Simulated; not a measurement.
Program: an electronic-structure code.

The input (input.yaml):

```yaml
crystal:
  periodic: [false, false, false]
  atoms:
    - { symbol: "N", position_ang: [-0.982975, 1.636491, 0.410912] }
    - { symbol: Si, position_ang: [-0.268145, 0.080719, 0.614549] }
    - { symbol: Ge, position_ang: [1.983679, 0.152459, -0.239427] }
    - { symbol: C, position_ang: [-1.168797, -1.344627, -0.282052] }
    - { symbol: F, position_ang: [-0.987538, -1.209686, -1.641769] }
    - { symbol: H, position_ang: [-1.811386, 1.907606, 0.904216] }
    - { symbol: H, position_ang: [-0.880053, 2.151169, -0.441652] }
    - { symbol: H, position_ang: [-0.314311, -0.261002, 2.058857] }
    - { symbol: H, position_ang: [2.903895, 0.941518, 0.705768] }
    - { symbol: H, position_ang: [2.008404, 0.840963, -1.612955] }
    - { symbol: H, position_ang: [2.557581, -1.264576, -0.39703] }
    - { symbol: H, position_ang: [-2.243079, -1.346274, -0.082774] }
    - { symbol: H, position_ang: [-0.776774, -2.319459, 0.018155] }
basis:
  gaussian: { orbitals: def2-SVP }
hamiltonian:
  xc: hf
neb:
  order_check: false
  images: 4
  f_tol: 0.03
  max_iterations: 8
  climbing: false
  final_atoms:
    - { symbol: "N", position_ang: [-0.9829573, 1.63507841, 0.41540272] }
    - { symbol: Si, position_ang: [-0.26849508, 0.0789768, 0.61509969] }
    - { symbol: Ge, position_ang: [1.98282086, 0.15180339, -0.23976107] }
    - { symbol: C, position_ang: [-1.16915579, -1.34394045, -0.28576437] }
    - { symbol: F, position_ang: [-0.98419141, -1.20790853, -1.64473939] }
    - { symbol: H, position_ang: [-0.8751514, 2.15578352, -0.43272213] }
    - { symbol: H, position_ang: [-1.81050531, 1.9072861, 0.90931298] }
    - { symbol: H, position_ang: [-0.31547665, -0.26677564, 2.05867681] }
    - { symbol: H, position_ang: [2.89839224, 0.95719378, 0.69611179] }
    - { symbol: H, position_ang: [2.00463101, 0.82442399, -1.621254] }
    - { symbol: H, position_ang: [2.56477707, -1.26363941, -0.38071031] }
    - { symbol: H, position_ang: [-2.24394884, -1.34307497, -0.08903257] }
    - { symbol: H, position_ang: [5.2197616, 3.68009401, 6.01417786] }
  initial_path: idpp
```

Launched with:

```bash
$ dft run input.yaml --threads 2 --pin off --max-ram 3072MiB --backend cpu --events-out ev --progress --plain --runs-dir out
```

Task: Is this a sound run?

Result: One atom of the last end point was typed 6 Å (or 6 cell lengths) along each axis away from where it belongs. The program accepted the input, but its numbers aren't properties of this system. The run was cut off at its time limit.

```
NEB end point (image 0): max|allowed force component| = 4.569e-3 eV/Å (the criterion of neb.relax_end_points is 1.000e-2)
WARN: NEB end point (image 5): max|allowed force component| = 3.146e0 eV/Å (the criterion of neb.relax_end_points is 1.000e-2). That is over neb.f_tol: it is no minimum, so the barrier can be far off. Relax it first
NEB iter   1: max|band force component| = 3.372e0 eV/Å  barrier→ = 10.5374 eV  barrier← = 0.2841 eV  Δτ_max = 0.2000 Å  (600 SCF iters)
NEB iter   2: max|band force component| = 2.505e0 eV/Å  barrier→ = 10.2533 eV  barrier← = 0.0000 eV  Δτ_max = 0.2000 Å  (304 SCF iters)
NEB iter   3: max|band force component| = 7.016e-1 eV/Å  barrier→ = 10.2533 eV  barrier← = 0.0000 eV  Δτ_max = 0.1423 Å  (265 SCF iters)
NEB iter   4: max|band force component| = 9.152e-1 eV/Å  barrier→ = 10.2533 eV  barrier← = 0.0000 eV  Δτ_max = 0.0729 Å  (273 SCF iters)
NEB iter   5: max|band force component| = 9.103e-1 eV/Å  barrier→ = 10.2533 eV  barrier← = 0.0000 eV  Δτ_max = 0.0729 Å  (273 SCF iters)
NEB iter   6: max|band force component| = 6.427e-1 eV/Å  barrier→ = 10.2533 eV  barrier← = 0.0000 eV  Δτ_max = 0.0724 Å  (267 SCF iters)
Error: SIGTERM received: run cancelled behind 600 evaluations of the mean field
```

Timing: the run behind this (13 atoms in its input) was stopped at its time limit after 90 s of wall time on 2 threads of Arm Neoverse V2, with a peak memory of 0.44 GiB. The host was shared, so the time is rough. The program was a development build.
